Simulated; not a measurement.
Isoelectronic series with 20 electrons, all held in the configuration [Ar] 4s2, which need not be the ground one along the series. All-electron calculation, non-relativistic Kohn-Sham, PBE, spin-unpolarised, spherical densities, point nucleus. Program: a radial shooting solver on a logarithmic mesh with Libxc functionals. Total energies (hartree) and screening constants sigma, defined by e = -(Z - sigma)^2 / (2 n^2) hartree:

ion,E (hartree),4s,3p,3s
Ca,-677.34882,17.899,15.692,14.443
Ni8+,-1480.42794,16.139,14.755,13.820
Kr16+,-2605.23163,15.710,14.441,13.551
Ru24+,-4051.17357,15.500,14.281,13.407
Te32+,-5818.11598,15.375,14.184,13.318
Nd40+,-7906.0072,15.291,14.119,13.257
Er48+,-10314.8234,15.231,14.072,13.213
Os56+,-13044.5518,15.185,14.036,13.180
Po64+,-16095.1850,15.150,14.009,13.154
U72+,-19466.7186,15.122,13.986,13.132
Fm80+,-23159.1496,15.098,13.968,13.115
Hs88+,-27172.4760,15.079,13.953,13.100
Lv96+,-31506.6962,15.062,13.940,13.088

Cost: 13 timed runs behind this needed 0.05 to 0.06 s of wall time each (median 0.05 s), on one thread (processor not recorded).
